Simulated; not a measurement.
Reactions of FH3SeSi, SMILES `F[SiH2][SeH]`.

Calculated with an electronic-structure code (gas phase, PBE0-D4/def2-TZVP geometries, no zero-point term in ΔE). CCSD(T)/CBS adds triple-zeta CCSD(T) − MP2 to the extrapolated MP2 energy (def2 sets, frozen cores). This one scheme is used for every species, atoms too. Functionals use def2-TZVPP. No spin–orbit coupling; open shells (•) take unrestricted orbitals. Spin–orbit coupling would lower the free atoms: a little for F. For Ge, Se outer-core shells are correlated without core-valence functions, so the limit isn't a true one: a few kJ/mol of doubt a bond, and 10 to 20 or more in all where bonds break to atoms. Scalar relativity is left out up to krypton. Each species was taken in one conformer, which may not be the lowest.

```
                                                                            reaction  CCSD(T)/CBS(def2) (kcal/mol)
`F[SiH2][SeH]` + `[CH3][GeH]([CH3])[Cl]` → `[CH3][Ge]([CH3])([Cl])[SeH]` + `F[SiH3]`                          -0.4
                                 `F[SiH2][SeH]` + `C1CO1` → `[SeH]C1CO1` + `F[SiH3]`                          27.1
                                                `F[SiH2][SeH]` → F• + `[SiH2][SeH]`•                             ?
                        `F[SiH2][SeH]` + `CO[SiH2]C` → `CO[SiH](C)[SeH]` + `F[SiH3]`                          -2.7
```

(1) Fill in the missing values. (Best estimate.)

Largest T1 diagnostic: 0.014, for `[SiH2][SeH]`•.

Results:

(1) The program gave: `F[SiH2][SeH]` → F• + `[SiH2][SeH]`•: +154.6 kcal/mol.

Wall times of runs on species here (5 to 13 atoms): PBE0-D4/def2-TZVPP single point (9 runs), 0.55 to 19 s each on 2 to 4 threads, plus one NVIDIA H100 GPU for one of the runs; PBE0-D4/def2-TZVP vibrational analysis (7 runs), 7.5 s to 2.3 min each on 2 to 4 threads. They ran on various AMD EPYC and Arm Neoverse processors (where recorded). Some hosts and some GPUs were shared, so the times are rough. The program was a development build.
